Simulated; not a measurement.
A set of 12 reactions (substitution), with CCSD(T)/CBS values in kJ/mol:

| reaction | ΔE |
| --- | --- |
| `CC(C)CC(C)C` + `C[O][In]([OH])[OH]` → `C[O][In]([OH])[O]C(C)C` + `CC(C)C` | 27.5 |
| `CC=C=CN` + `N/C=C/C=O` → `CN/C=C/C=O` + `C=C=CN` | 36.0 |
| `CC=C=CN` + `N[SiH](F)S` → `CS[SiH](N)F` + `C=C=CN` | 22.2 |
| `O[C@@H](F)[Si@H](O)F` + NH₃ → `N[C@@H](F)[Si@@H](O)F` + H₂O | -23.5 |
| `CBCC#CC` + NH₃ → `CBCN` + `C#CC` | 64.8 |
| `C=C(C)I` + `C=N` → `C=NC(=C)C` + HI | -7.0 |
| `FC1=COC1` + HBr → `BrC1=COC1` + H–F | -48.0 |
| `CCCO[SiH3]` + `[NH2][GeH2][Cl]` → `C[NH][GeH2][Cl]` + `CCO[SiH3]` | 38.2 |
| `FC1(Cl)CO1` + NH₃ → `NC1(F)CO1` + HCl | -30.7 |
| `OC/C(O)=N\[SiH3]` + H–F → `O/C(F)=N/[SiH3]` + CH₃OH | 35.4 |
| `ClC1(Br)O[SiH2]1` + HCl → `ClC1(Cl)O[SiH2]1` + HBr | 6.1 |
| `C=CNC(=C)S` + `BNCO` → `BNCOC=C` + `C=C(N)S` | 16.3 |

Calculated with an electronic-structure code (gas phase, PBE0-D4/def2-TZVP geometries, no zero-point term in ΔE). CCSD(T)/CBS is the MP2 limit (def2-TZVPP, def2-QZVPP) plus CCSD(T) − MP2 in def2-TZVPP, frozen cores. This one scheme is used for every species. Double bonds are as drawn, so ΔE can hold a change between cis and trans. Functionals use def2-TZVPP. B3LYP here is the variant with VWN-RPA as its local correlation; programs differ in this. def2 core potentials past Kr. For Br, Ge, I, In outer-core shells are correlated without core-valence functions, which leaves a few kJ/mol of doubt a bond. Scalar relativity is left out up to krypton. One conformer a species, not always the lowest.

(1) Give the mean, mean absolute and largest difference (level minus CCSD(T)/CBS, kJ/mol) for: r2SCAN-D4, PBE0-D4, ωB97X-V, B2PLYP, PBE, PBE0, B3LYP, MP2/def2-TZVPP, SCS-MP2/def2-TZVPP, CCSD/def2-TZVPP, HF/def2-QZVPP, HF/CBS(def2), MP2/CBS(def2), CCSD/CBS(def2). (An estimate is asked.)

The largest T1 diagnostic in the set is 0.017, for `C[O][In]([OH])[OH]` (customary mark 0.02).

CCSD(T)/CBS is a level of theory with its own doubt, and the functionals carry their triple-zeta basis error, so these figures describe this set and don't rank the functionals.

Results:

(1) The calculation gave: 
```
             level  mean  mean absolute  largest
         r2SCAN-D4  -1.2            6.0    -18.5
           PBE0-D4  -0.7            4.5    -11.8
           ωB97X-V  -2.5            6.0    -16.9
            B2PLYP  -1.8            4.3    -17.7
               PBE  -1.0            6.7    -21.3
              PBE0  -1.3            5.3    -18.9
             B3LYP  -3.2            7.7    -27.7
    MP2/def2-TZVPP   1.4            3.7    -12.6
SCS-MP2/def2-TZVPP  -0.2            2.2     -8.8
   CCSD/def2-TZVPP  -1.3            3.7     -9.6
     HF/def2-QZVPP  -6.3           12.5    -36.0
      HF/CBS(def2)  -6.3           12.5    -36.0
     MP2/CBS(def2)   1.9            5.5    -16.6
    CCSD/CBS(def2)  -0.8            1.7     -4.6
```

Wall times of runs on species here (2 to 23 atoms): PBE0-D4/def2-TZVPP single point (41 runs), 0.15 to 23 s each on 2 to 4 threads, plus one NVIDIA H100 GPU for 3 of the runs; r2SCAN-D4/def2-TZVPP single point (41 runs), 0.45 to 20 s each on 2 to 4 threads, plus one NVIDIA H100 GPU for 3 of the runs; wB97X-V/def2-TZVPP single point (41 runs), 0.4 to 16 s each on 2 to 4 threads, plus one NVIDIA H100 GPU for 3 of the runs; MP2/def2-QZVPP single point (31 runs), 4.1 to 44 s each on 2 to 4 threads, plus one NVIDIA H100 GPU for 4 of the runs; CCSD(T)/def2-TZVPP single point (41 runs), 0.25 s to 12 min each on 2 to 4 threads, plus one NVIDIA H100 GPU for 5 of the runs; PBE0-D4/def2-TZVP vibrational analysis (29 runs), 0.8 s to 3.6 min each on 2 to 4 threads. They ran on various AMD EPYC, Arm Neoverse and Intel Xeon processors (where recorded). Some hosts and some GPUs were shared, so the times are rough. The program was a development build.
